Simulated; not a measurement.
Reaction (ligand exchange at a B–C bond): `CB(C)F` + `BNC` → `BN(C)B(C)F` + CH₄

Isolated molecules relaxed with PBE0-D4/def2-TZVP; ΔE leaves out vibrations. CCSD(T)/CBS is the MP2 limit (def2-TZVPP, def2-QZVPP) plus CCSD(T) − MP2 in def2-TZVPP, frozen cores. This one scheme is used for every species. Functionals use def2-TZVPP. HSE06 is defined as in plane-wave codes. One conformer a species, not always the lowest.

```tsv
level	ΔE (kJ/mol)	difference from CCSD(T)/CBS
LDA (SPW92)	-80.9	6.0
BLYP-D4	-83.0	3.9
r2SCAN-D4	-83.5	3.4
B97M-V	-83.7	3.2
r2SCANh-D4	-84.1	2.8
r2SCAN0-D4	-85.1	1.8
B2PLYP	-83.1	3.8
PBE-QIDH	-84.5	2.4
PBE	-72.6	14.3
revPBE	-67.8	19.1
HSE06	-76.5	10.4
HF/def2-SVP	-88.2	-1.3
MP2/def2-SVP	-92.5	-5.6
MP2/def2-QZVPP	-90.0	-3.1
HF/CBS(def2)	-85.1	1.8
CCSD/CBS(def2)	-85.6	1.3
CCSD(T)/CBS	-86.9	0
```

Largest T1 diagnostic among the species: 0.012.

The D4 term adds −7.3 kJ/mol with B3LYP and −4.1 kJ/mol with PBE0; it sums over pairs of atoms, weighted by their polarisabilities, and B3LYP, whose exchange is more repulsive, gets the larger term. From BLYP to BHLYP (50 % exact exchange), in def2-TZVPP and without D4, ΔE moves by −9.6 kJ/mol.

B3LYP here is the variant with VWN-RPA as its local correlation; programs differ in this.

CCSD(T)/CBS has its own doubt, a few kJ/mol and more with outer-core shells, so smaller differences from it don't rank the levels.

Wall-clock times of runs on species here (5 to 14 atoms): BLYP-D4/def2-TZVPP single point (4 runs), 0.25 to 3.1 s each; PBE0-D4/def2-TZVP vibrational analysis (4 runs), 1.7 s to 4.3 min each. They ran on 2 to 4 threads of Arm Neoverse V1 or Arm Neoverse V2 (where recorded). Some hosts were shared with other jobs. The program was a development build.
